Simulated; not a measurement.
Species: Cn0.625+. Configuration: [Hg] 5f14 6p(1/2: 2, 3/2: 3.375) 6d10 7s2 (fractional occupations, a model configuration).

All-electron calculation, Dirac Kohn-Sham, PBE, spin-unpolarised, spherical densities, finite nucleus; Fermi nuclear charge, rms radius 6.07 fm (estimated from 0.836 A^(1/3) + 0.57 fm). Program: a radial shooting solver on a logarithmic mesh with Libxc functionals.

Energy parts (eV):
| part | energy |
|---|---|
| total | -1288587.25 |
| kinetic | 1838820.00 |
| electron-nucleus | -3567414.37 |
| Hartree | 459135.03 |
| exchange-correlation | -19127.92 |

Orbitals (lengths in bohr, moments of r in powers of bohr; r(max) is where P^2 peaks):
orbital   occ.  eigenvalue (eV)   <1/r>    r(max)
1s1/2        2        -191343.5   185.8  0.005281
2s1/2        2        -38871.16   49.81   0.03464
2p1/2        2        -37910.81   50.57   0.02255
2p3/2        4        -27070.15   28.75   0.03458
3s1/2        2        -10410.05   17.44   0.09979
3p1/2        2        -9929.643   17.52   0.09065
3p3/2        4        -7310.382   11.72    0.1139
3d3/2        4        -6546.381   11.62   0.08610
3d5/2        6        -6098.712   10.76   0.09178
4s1/2        2        -2971.149   7.409    0.2211
4p1/2        2        -2734.095   7.347    0.2152
4p3/2        4        -1988.564   5.376    0.2578
4d3/2        4        -1617.322   5.208    0.2438
4d5/2        6        -1496.874   4.900    0.2547
4f5/2        6        -1009.684   4.686    0.2082
4f7/2        8        -974.2764   4.572    0.2128
5s1/2        2        -770.8793   3.418    0.4407
5p1/2        2        -664.6571   3.320    0.4444
5p3/2        4        -451.6988   2.556    0.5245
5d3/2        4        -296.3385   2.353    0.5421
5d5/2        6        -266.1799   2.226    0.5647
5f5/2        6         -83.3294   1.853    0.6080
5f7/2        8         -77.0015   1.804    0.6205
6s1/2        2        -142.4306   1.517    0.8745
6p1/2        2        -104.2024   1.405    0.9176
6p3/2    3.375         -60.0340   1.074     1.112
6d3/2        4         -17.0632  0.8049     1.335
6d5/2        6         -13.6699  0.7412     1.419
7s1/2        2         -15.0891  0.5471     2.032

The highest occupied level is 6d5/2 at -13.670 eV. The electron density at the nucleus is 3.499e+07 e/bohr^3. The density falls to 0.001 e/bohr^3 at r = 4.12 bohr. Summed over all electrons, <r^2> = 72.92 bohr^2, which gives a Langevin (diamagnetic) susceptibility term of -57.8 x 10^-6 cm^3/mol.

Run time: the run behind this took 0.19 s of wall time on one thread (processor not recorded).
